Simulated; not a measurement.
Several settings on one geometry of [OsCp(C5H4Cl)]+ (C10H9ClOs⁺) (that of the charge 1 doublet, PBE-D4/def2-SVP). The program on 2 threads of AMD EPYC 7R13 on a shared host and a share (18 GiB) of an NVIDIA H100 80GB HBM3; times are rough.

Cartesian coordinates in Å:
```
Os -0.174 0.066 -0.002
C 0.824 0.922 1.803
C 1.143 -0.483 1.685
C -0.077 -1.249 1.807
C -1.153 -0.317 1.961
C -0.597 1.028 1.958
H 1.537 1.755 1.777
H 2.149 -0.901 1.546
H -0.163 -2.342 1.782
H -2.214 -0.579 2.064
H -1.160 1.964 2.064
C -1.066 0.414 -2.027
Cl -2.659 1.018 -2.161
C -0.726 -0.983 -1.883
C 0.702 -1.032 -1.700
C 1.215 0.323 -1.692
C 0.113 1.234 -1.870
H -1.416 -1.831 -1.974
H 1.298 -1.948 -1.601
H 2.268 0.613 -1.586
H 0.158 2.326 -1.951
```

Totals from different functionals, basis sets or treatments of relativity can't be compared as stabilities.

In the def2 sets Os takes a core potential; there is no spin–orbit coupling.

The spins typed aren't always the lowest for that charge.

**Question.** Give the basis size and estimate the energy, ⟨S²⟩ and time of these runs.

```json
{"run": "1", "method": "ROKS BLYP-D3(BJ)-ATM/def2-SVP", "charge": "1", "state": "doublet", "further keys": "nuclear_model: gaussian; scf: {omitted_lower_state_checks: [starts]}; forces asked"}
{"run": "2", "method": "UKS SVWN5/def2-mTZVPP", "charge": "1", "state": "quartet", "further keys": "fitting: {mean_field: def2-universal-jkfit}; scf: {omitted_lower_state_checks: [starts]}; forces asked"}
{"run": "3", "method": "UKS revPBE-D3(BJ)/def2-SVPD", "charge": "1", "state": "doublet", "further keys": "forces asked"}
```

**Answer.** 
```
run  functions  energy (Eh)  ⟨S²⟩  wall time
  1        235    -936.5565     –      6.5 s
  2        298    -932.0090  3.76       15 s
  3        334    -936.7169  0.75       17 s
```
